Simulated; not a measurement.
Consider the redistribution: `FC([SiH3])[SeH]` + `C[O][Ti]([OH])([F])[F]` → `C[O][Ti]([F])([F])[SeH]` + `OC(F)[SiH3]`.

Computed with an electronic-structure code on PBE0-D4/def2-TZVP structures; ΔE is electronic, products minus reactants. CCSD(T)/CBS adds triple-zeta CCSD(T) − MP2 to the extrapolated MP2 energy (def2 sets, frozen cores). For Se, Ti outer-core shells are correlated without core-valence functions, which leaves a few kJ/mol of doubt a bond. Scalar relativity is left out up to krypton. One conformer a species, not always the lowest.

| species | CCSD(T)/CBS(def2) energy (Eh) |
| --- | --- |
| `FC([SiH3])[SeH]` | -2830.60859 |
| `C[O][Ti]([OH])([F])[F]` | -1239.55428 |
| `C[O][Ti]([F])([F])[SeH]` | -3565.06727 |
| `OC(F)[SiH3]` | -505.08050 |

Problem. Work out ΔE.

Solution. ΔE = (-3565.06727) + (-505.08050) − (-2830.60859) − (-1239.55428) = 0.01510 Eh = +39.6 kJ/mol.

Largest T1 diagnostic among the species: 0.023, so the coupled-cluster value is less sure than usual.

In def2-TZVPP, CCSD(T) changes the Hartree–Fock value by +3.4 kJ/mol (the triples alone add −4.4 kJ/mol) and MP2 changes it by +3.7 kJ/mol.

Wall-clock time of a run on species here: PBE0-D4/def2-TZVP vibrational analysis, 2.2 min. It ran on 2 threads of Arm Neoverse V1. Shared host; development build.
